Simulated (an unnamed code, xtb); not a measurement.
Final energies of CH6F2Si2 (drawn as FC[SiH2][SiH2]F), multiplicity 1 in kcal/mol relative to the start "every atom displaced at random, sigma 0.10 A", each level at its own relaxed geometry (xtb for GFN2-xTB, else the unnamed code in def2-TZVP; the unnamed code runs restricted). A star marks a level that ends at another structure (bonds, symmetry or shape) than PBE0. These are local relaxations, not a global search.

The structure taken as zero, at PBE0/def2-TZVP:

```xyz
11

F     -2.6792     0.1652     1.0985
C     -1.4594     0.6407     0.6326
Si    -0.3448    -0.8000     0.0927
Si     1.7007     0.0189    -0.7200
F      2.4301     0.8792     0.4267
H     -0.9900     1.2207     1.4340
H     -1.6553     1.3212    -0.2028
H     -1.0047    -1.5595    -1.0046
H     -0.1134    -1.7120     1.2440
H      1.5051     0.9143    -1.8911
H      2.6109    -1.0889    -1.1096
```
Charge 0, spin multiplicity 1.

Some of these ends are very flat (a mode under 20 cm⁻¹), so their symmetry is not resolved and earns no star.

```csv
start,ends at PBE0 as,GFN2-xTB,PBE,PBE0
positions of C2 and F5 exchanged,"complex of CH5FSi2 + FH (closest contact F···H 1.8 Å), F.F[SiH2]C=[SiH2] (C1)",27.9*,12.4*,13.4
"every atom displaced at random, sigma 0.10 A",same bonds (C1),0.0,0.0,0.0
```

* positions of C2 and F5 exchanged, GFN2-xTB: complex of CH5FSi2 + FH (closest contact F···H 1.7 Å), F.F[SiH2]C=[SiH2] (C1); against PBE0: C–Si 1.77/1.85 against 1.70/1.81 Å; sorted bond angles differing by up to 8°; F–Si–C–Si torsions 28° against 90°.
* positions of C2 and F5 exchanged, PBE: complex of CH5FSi2 + FH (closest contact F···H 1.8 Å), F.F[SiH2]C=[SiH2] (C1); against PBE0: another conformation, F–Si–C–Si torsions 114° against 90°.

positions of C2 and F5 exchanged at PBE0: Distances between the pieces and their soft modes are only loosely converged.
